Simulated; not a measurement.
Results of a calculation; reference values are marked as such.
All-electron atom: the uranium ion U36+ in [Xe] 6s2 (not the ground configuration).

Level of theory: Dirac Kohn-Sham, PBE, spin-unpolarised, spherical densities, point nucleus (a radial shooting solver on a logarithmic mesh with Libxc functionals).

Energy parts (eV):
total: -740790.25
kinetic: 916043.56
electron-nucleus: -1833718.94
Hartree: 188052.72
exchange-correlation: -11167.59

Orbitals (lengths in bohr, moments of r in powers of bohr; r(90%) holds 90 % of the orbital's charge):
orbital  occ.  eigenvalue (eV)      <r^2>  r(90%)
1s1/2       2        -117377.8  0.0002614  0.0253
2s1/2       2        -23207.82   0.003856  0.0894
2p1/2       2        -22421.72   0.002660  0.0775
2p3/2       4        -18598.46   0.003828  0.0911
3s1/2       2        -7041.490    0.02470   0.216
3p1/2       2        -6690.863    0.02221   0.208
3p3/2       4        -5799.745    0.02811   0.233
3d3/2       4        -5253.592    0.02109   0.208
3d5/2       6        -5073.199    0.02265   0.215
4s1/2       2        -2806.139     0.1043   0.433
4p1/2       2        -2649.779     0.1025   0.432
4p3/2       4        -2379.615     0.1232   0.472
4d3/2       4        -2136.961     0.1168   0.467
4d5/2       6        -2083.585     0.1227   0.478
5s1/2       2        -1411.031     0.3411   0.769
5p1/2       2        -1338.917     0.3491   0.781
5p3/2       4        -1239.606     0.4038   0.838
6s1/2       2        -846.8833     0.8879    1.23

The highest occupied level is 6s1/2 at -846.88 eV. The density falls to 0.001 e/bohr^3 at r = 1.69 bohr. Summed over all electrons, <r^2> = 7.337 bohr^2, which gives a Langevin (diamagnetic) susceptibility term of -5.81 x 10^-6 cm^3/mol.

The calculation behind this took 0.14 s of wall time on one thread (processor not recorded).
